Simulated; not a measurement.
Species: In3+. Configuration: [Kr] 4d10 (the NIST ground configuration).

All-electron calculation, scalar-relativistic Kohn-Sham, r2SCAN, spin-polarised, spherical densities, finite nucleus; meta-GGA in the generalised Kohn-Sham scheme; Fermi nuclear charge, rms radius 4.6156 fm. Program: a radial shooting solver on a logarithmic mesh with Libxc functionals.

Energy parts (hartree):
total: -5880.38280
kinetic: 6129.22729
electron-nucleus: -14168.16510
Hartree: 2317.92982
exchange-correlation: -159.37481

Orbitals (lengths in bohr, moments of r in powers of bohr; <r^-3> diverges for s and p1/2; r(max) is where P^2 peaks; r(90%) holds 90 % of the orbital's charge):
| orbital | occ. | eigenvalue (hartree) | <r^-3> | <r> | r(90%) | r(max) |
|---|---|---|---|---|---|---|
| 1s | 2 | -1022.947 | - | 0.02972 | 0.0534 | 0.01922 |
| 2s | 2 | -154.6386 | - | 0.1285 | 0.199 | 0.1085 |
| 2p | 6 | -138.7992 | 4375 | 0.1122 | 0.183 | 0.08694 |
| 3s | 2 | -30.44761 | - | 0.3478 | 0.511 | 0.3150 |
| 3p | 6 | -25.22121 | 803.9 | 0.3466 | 0.521 | 0.3085 |
| 3d | 10 | -17.12431 | 109.8 | 0.3243 | 0.511 | 0.2587 |
| 4s | 2 | -5.60138 | - | 0.8505 | 1.23 | 0.7715 |
| 4p | 6 | -4.03974 | 137.8 | 0.9224 | 1.36 | 0.8173 |
| 4d | 10 | -1.77615 | 12.71 | 1.145 | 1.78 | 0.9287 |

The highest occupied level is 4d at -48.332 eV. Summed over all electrons, <r^2> = 25.46 bohr^2, which gives a Langevin (diamagnetic) susceptibility term of -20.2 x 10^-6 cm^3/mol. The electron density at the nucleus is 1.794e+05 e/bohr^3 (large components only). For comparison, the ionisation energy in NIST's Atomic Spectra Database is 55.45 eV (measured). In exact Kohn-Sham theory the highest level is minus the ionisation energy, but local and semilocal functionals leave it too shallow, through self-interaction and a potential that decays too fast; potentials with the right tail come closer. The density falls to 0.001 e/bohr^3 at r = 2.96 bohr.

Timing: the run behind this took 0.18 s (wall time) on one thread (processor not recorded).
